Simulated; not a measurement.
C₁₀H₂₄NO₃Ta⁻, that is Ta(NMe)(OiPr)3 with one electron more, relaxed as a doublet with UKS r2SCAN-D4/def2-SVP, starting from the r2SCAN-D4/def2-SVP geometry of the neutral singlet. Force threshold 0.03 eV/Å.

In the def2 sets Ta takes a core potential; there is no spin–orbit coupling. The highest occupied level of the relaxed charge -1 doublet lies above zero (up to 1.15 eV). By energy differences, losing it releases 0.37 eV (each at its own geometry, to the charge 0 singlet, at PBE0-D4/def2-TZVP). The relaxation made no stability test and no search for a lower SCF solution. No other spin state of charge -1 was run.

Start:

```xyz
39

Ta    0.234    0.072   -0.105
N    -0.062   -1.373   -1.120
C    -0.208   -2.529   -1.930
H    -0.773   -2.313   -2.858
H     0.771   -2.950   -2.235
H    -0.757   -3.334   -1.401
O     2.141    0.244    0.139
C     3.109    0.966    0.875
C     3.460    0.190    2.137
C     2.610    2.374    1.177
H     4.012    1.037    0.237
H     2.575    0.110    2.791
H     4.264    0.690    2.700
H     3.792   -0.827    1.880
H     2.349    2.903    0.246
H     1.710    2.335    1.817
H     3.374    2.965    1.706
O    -0.667   -0.159    1.572
C    -1.454   -1.113    2.270
C    -0.655   -2.391    2.481
C    -2.755   -1.353    1.517
H    -1.684   -0.664    3.256
H    -0.410   -2.846    1.506
H    -1.225   -3.122    3.075
H     0.287   -2.175    3.008
H    -3.299   -0.406    1.378
H    -2.536   -1.777    0.523
H    -3.406   -2.053    2.063
O    -0.514    1.605   -0.981
C    -1.195    1.964   -2.175
C    -2.532    1.240   -2.240
C    -0.314    1.677   -3.382
H    -1.377    3.055   -2.112
H    -2.363    0.151   -2.276
H    -3.102    1.538   -3.134
H    -3.137    1.467   -1.349
H     0.652    2.197   -3.287
H    -0.119    0.594   -3.457
H    -0.797    2.011   -4.314
```

```tsv
step	energy (eV)	largest force component (eV/Å)	SCF passes
1	-19925.5610	2.626	35
2	-19925.9392	1.319	43
3	-19926.1913	1.695	38
4	-19926.4545	1.457	31
5	-19926.7773	0.370	32
6	-19926.8333	0.199	29
7	-19926.8642	0.102	28
8	-19926.8819	0.108	28
9	-19926.8956	0.183	29
10	-19926.9098	0.121	23
11	-19926.9265	0.117	28
12	-19926.9336	0.126	22
13	-19926.9393	0.130	23
14	-19926.9456	0.097	23
15	-19926.9500	0.051	23
16	-19926.9533	0.060	26
17	-19926.9553	0.061	27
18	-19926.9576	0.042	27
19	-19926.9591	0.054	28
20	-19926.9600	0.044	23
21	-19926.9606	0.018	23
22	-19926.9610	0.008	23
23	-19926.9612	0.012	23
24	-19926.9614	0.012	23
```

Force components are those of the run's own axes.

End:

```
atom    x (Å)    y (Å)    z (Å)
 Ta1   0.5646  -0.1477  -0.4344
  N2  -0.0392  -1.5981  -1.3822
  C3  -0.1188  -2.7970  -2.1238
  H4  -0.6618  -2.6727  -3.0910
  H5   0.8743  -3.2270  -2.3881
  H6  -0.6626  -3.6058  -1.5796
  O7   2.3703   0.5517   0.1656
  C8   2.8410   1.3275   1.2187
  C9   3.2251   0.4348   2.4030
 C10   1.8204   2.3916   1.6430
 H11   3.7628   1.8654   0.8854
 H12   2.3294  -0.1123   2.7387
 H13   3.6392   1.0192   3.2449
 H14   3.9770  -0.3050   2.0840
 H15   1.5316   3.0034   0.7731
 H16   0.9143   1.8946   2.0309
 H17   2.2197   3.0587   2.4289
 O18   0.1945  -0.6493   1.4693
 C19  -0.8203  -1.3042   2.1600
 C20  -0.9347  -2.7656   1.7196
 C21  -2.1599  -0.5767   2.0080
 H22  -0.5568  -1.2939   3.2453
 H23  -1.1753  -2.7971   0.6441
 H24  -1.7107  -3.3045   2.2918
 H25   0.0315  -3.2766   1.8620
 H26  -2.0548   0.4782   2.3105
 H27  -2.4694  -0.5929   0.9485
 H28  -2.9501  -1.0452   2.6213
 O29   0.1787   1.4039  -1.6033
 C30  -0.7852   1.7785  -2.5362
 C31  -2.1702   1.8632  -1.8906
 C32  -0.7920   0.8264  -3.7334
 H33  -0.5240   2.7975  -2.9077
 H34  -2.4709   0.8622  -1.5368
 H35  -2.9284   2.2377  -2.6012
 H36  -2.1403   2.5338  -1.0166
 H37   0.2043   0.8054  -4.2034
 H38  -1.0167  -0.1927  -3.3778
 H39  -1.5364   1.1305  -4.4906
```

By distances, no bond broke or formed. The bond that changes most is Ta1–O7, from 1.93 to 2.03 Å (atoms count from 1).

The force fell under the threshold at step 21, but the optimiser went on. No frequencies were taken in this run, so the end may be a saddle point.

Run time 98 s (2 threads of AMD EPYC 7R13 on a shared host and a share (18 GiB) of an NVIDIA H100 80GB HBM3), peak host memory 1.1 GiB.
